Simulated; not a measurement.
The gradient vanishes at this geometry of GeH3F.

```xyz
5

Ge     0.0000     0.0000    -0.0956
F      0.0000     0.0000     1.6699
H      1.4836     0.0000    -0.5248
H     -0.7417     1.2848    -0.5248
H     -0.7417    -1.2848    -0.5248
```
Charge 0, spin multiplicity 1.

Q: A frequency calculation with PBE/def2-TZVP, restricted follows. What does it show?

A: Minimum. Harmonic wavenumbers (cm⁻¹): 609, 609, 661, 836, 836, 837 (the lowest ones).
